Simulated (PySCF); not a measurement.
## Structure elucidation problem

An unknown has the formula C8H11N. Its calculated NMR data are:

¹H NMR (500 MHz, computed): δ 8.66 (d, 1H), 7.68 (m, 1H), 7.20 (d, 1H), 7.07 (m, 1H), 2.76 (t, 2H), 1.55 (m, 2H), 0.81 (t, 3H).

¹³C{¹H} NMR (computed): δ 168.8, 154.7, 141.6, 127.6, 125.6, 42.6, 28.4, 13.9.

- structure optimised with PBE0-D3(BJ)/def2-SVP
- GIAO PBE0/pcSseg-1 shieldings
- run in PySCF
- fast rotation and ring inversion assumed for equivalent nuclei, in vacuum, non-relativistic, one conformer

Chemical shifts δ = σref − σ; ¹H (31.27 ppm) and ¹³C (184.41 ppm) vs TMS, all at this level.

Which of these isomers gave the spectra?
A. CCNc1ccccc1
B. CCc1ccccc1N
C. CCCc1ccccn1
D. Cc1ccc(CN)cc1

## Answers

C. 

The formula gives 4 degrees of unsaturation (1 ring in the answer). 8 carbon signals for 8 carbons: no two carbons are equivalent. Carbon types of the structure: 1 × C, 4 × CH, 2 × CH2, 1 × CH3, which accounts for all hydrogens. δC 168.8: substituted aromatic carbon next to a ring nitrogen. δC 154.7: aromatic CH next to a ring nitrogen; the adjacent pyridine-type nitrogen withdraws density from it. δC 141.6, 127.6, 125.6: aromatic CH. δC 42.6: sp3 CH2 on an aromatic ring; saturated and bonded to C and H only. δH 8.66: hydrogen on an aromatic CH next to a ring nitrogen; ring current plus the neighbouring ring nitrogen.

The others: CCNc1ccccc1 would give 6 carbon signals, not 8; Cc1ccc(CN)cc1 would give 6 carbon signals, not 8; CCc1ccccc1N would give 6 signals for carbon-bound and other non-exchanging H, not 7.

Shifts are as computed. Against solution values, carbons near 30 ppm lie about +2 ppm off and those near 130 ppm about +5 ppm. Of 1211 compounds with measured shifts, 218 miss one by over three times the rms of a fit or turn the order of signals round; such compounds aren't used in these exercises. No couplings were computed; multiplicities are counted from neighbouring protons, with m where these are inequivalent, close in shift, in a saturated or five-membered ring or joined by F or P, and br s for small geminal =CH2 splittings.

Run times: 4 timed runs behind this (PBE0/pcSseg-1 NMR shielding; inputs of 20 atoms) took 35 to 57 s of wall time each, on one thread (processor not recorded).
